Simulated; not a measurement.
AlMe2(NH2) (C2H8AlN). Total charge 0; triplet. Geometry PBE-D4/def2-SVP, that of the neutral singlet; atoms count from 1.

```
atom   x (Å)   y (Å)   z (Å)
 Al1   0.006   0.156  -0.096
  C2  -1.662  -0.301   0.845
  H3  -2.470   0.443   0.689
  H4  -1.493  -0.383   1.941
  H5  -2.050  -1.290   0.517
  C6   1.612  -0.983  -0.059
  H7   2.466  -0.553  -0.621
  H8   1.400  -1.986  -0.490
  H9   1.954  -1.161   0.984
 N10   0.066   1.683  -1.031
 H11  -0.705   2.348  -1.125
 H12   0.875   2.025  -1.554
```

At PBE0-D4/def2-TZVP a singlet of charge 0 lies 5.67 eV below the triplet at the same geometry.

Question: Estimate the Mulliken populations from the PBE0/def2-TZVP orbitals of the program.

Answer: 
| atom | charge (e) | spin (α − β) |
| --- | --- | --- |
| Al1 | -0.09 | 0.90 |
| C2 | -0.51 | -0.08 |
| H3 | 0.12 | 0.02 |
| H4 | 0.11 | 0.03 |
| H5 | 0.14 | 0.01 |
| C6 | -0.51 | -0.08 |
| H7 | 0.11 | 0.02 |
| H8 | 0.14 | 0.01 |
| H9 | 0.11 | 0.03 |
| N10 | 0.24 | 0.68 |
| H11 | 0.07 | 0.22 |
| H12 | 0.07 | 0.22 |
Mulliken values depend strongly on the basis.

Question: Where does the spin sit?

Answer: Summed by element: Al 0.90, C -0.17, H 0.58, N 0.68, of 2 unpaired in all. Largest on single atoms: Al1 0.90, N10 0.68, H12 0.22.

Question: And the Mayer bond orders between heavy atoms (over 0.3)?

Answer: Al1–C2 0.79 (1.97 Å); Al1–C6 0.79 (1.97 Å).
